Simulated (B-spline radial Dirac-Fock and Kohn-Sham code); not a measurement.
**EELS cross sections of the Md N5 edge**

System: the Md atom, [Rn] 5f13 7s2. Method: the first Born approximation with generalised oscillator strengths from a Dirac-Hartree-Slater potential (longitudinal and transverse terms; continuum final states only, so no white lines or fine structure). Computed with an atomic code on a B-spline grid. The edge is taken at 1028.1 eV (orbital energy of the model).

Generalised oscillator strength df/dE of the whole subshell in 10⁻³ per eV, against momentum transfer:

```
q (1/a₀)  1 eV above  3 eV above  80 eV above  150 eV above
  0.0400       0.540       0.718         3.08          2.99
  0.0527       0.540       0.718         3.08          2.99
  0.0695       0.540       0.719         3.08          2.99
  0.0916       0.541       0.719         3.08          3.00
   0.121       0.541       0.719         3.08          3.00
   0.159       0.543       0.720         3.08          3.00
   0.210       0.545       0.722         3.08          3.00
   0.277       0.549       0.725         3.07          3.01
   0.365       0.557       0.730         3.07          3.01
   0.481       0.571       0.738         3.06          3.03
   0.634       0.594       0.751         3.04          3.05
   0.836       0.633       0.775         3.01          3.10
    1.10       0.699       0.814         2.96          3.17
    1.45       0.809       0.880         2.87          3.27
    1.91       0.982       0.983         2.73          3.43
    2.52        1.24        1.13         2.51          3.60
    3.33        1.55        1.32         2.19          3.70
    4.39        1.79        1.45         1.80          3.54
    5.78        1.69        1.35         1.41          2.93
    7.62        1.11       0.911         1.04          1.95
    10.0       0.442       0.391        0.584         0.963
    13.2       0.132       0.119        0.188         0.319
    17.5      0.0516      0.0462       0.0616        0.0979
    23.0      0.0157      0.0141       0.0238        0.0304
    30.3     0.00156     0.00141      0.00331       0.00384
    40.0    0.000371    0.000321     0.000416      0.000446
```

As q goes to zero the values tend to the optical oscillator strength. At 150 eV above the edge the largest value on this grid is at q = 3.33 per a₀; a free electron at rest would take up the loss of 1178 eV at q = 9.31 per a₀, where the Bethe ridge forms once the loss is well above the edge energy.
